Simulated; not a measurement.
The numbers below are computed, except where a source is named.
The berkelium ion Bk2+, configuration [Rn] 5f9. Code: a radial shooting solver on a logarithmic mesh with Libxc functionals. Model: Dirac Kohn-Sham, PBEsol, spin-unpolarised, spherical densities, point nucleus; open shells fill j = l - 1/2 first.

Radial electron density D(r) = 4 pi r^2 rho(r):

```
   r/bohr * D(r) (the largest magnitude, 189, reaches the edge; | marks zero)
0.0009743 |        *
 0.001134 |          *
 0.001331 |            *
 0.001562 |              *
 0.001818 |                 *
 0.002134 |                    *
 0.002504 |                        *
 0.002939 |                            *
 0.003421 |                               *
 0.004015 |                                   *
 0.004711 |                                      *
 0.005485 |                                         *
 0.006436 |                                           *
 0.007553 |                                            *
 0.008793 |                                            *
  0.01032 |                                           *
  0.01211 |                                         *
   0.0141 |                                       *
  0.01654 |                                      *
  0.01941 |                                       *
   0.0226 |                                          *
  0.02652 |                                              *
  0.03112 |                                                   *
  0.03623 |                                                      *
  0.04252 |                                                      *
   0.0499 |                                                  *
  0.05809 |                                              *
  0.06817 |                                            *
     0.08 |                                              *
  0.09388 |                                                   *
   0.1093 |                                                     *
   0.1282 |                                                  *
   0.1505 |                                          *
   0.1752 |                                   *
   0.2056 |                                  *
   0.2413 |                                      *
   0.2809 |                                       *
   0.3296 |                                 *
   0.3868 |                       *
   0.4503 |                *
   0.5285 |             *
   0.6202 |            *
    0.722 |           *
   0.8472 |         *
   0.9942 |      *
    1.157 |    *
    1.358 |   *
    1.594 |  *
    1.856 | *
    2.178 |*
    2.555 *
    2.999 *
    3.491 *
    4.097 *
    4.808 *
    5.597 *
    6.568 *
```

D(r) has 4 maxima, at r = 0.00792, 0.0389, 0.109, 0.268 bohr, and minima at 0.0167, 0.0687, 0.193 bohr, inside which lie 2.10, 10.86, 30.30 electrons.

Timing: the run behind this took 0.31 s of wall time on one thread (processor not recorded).
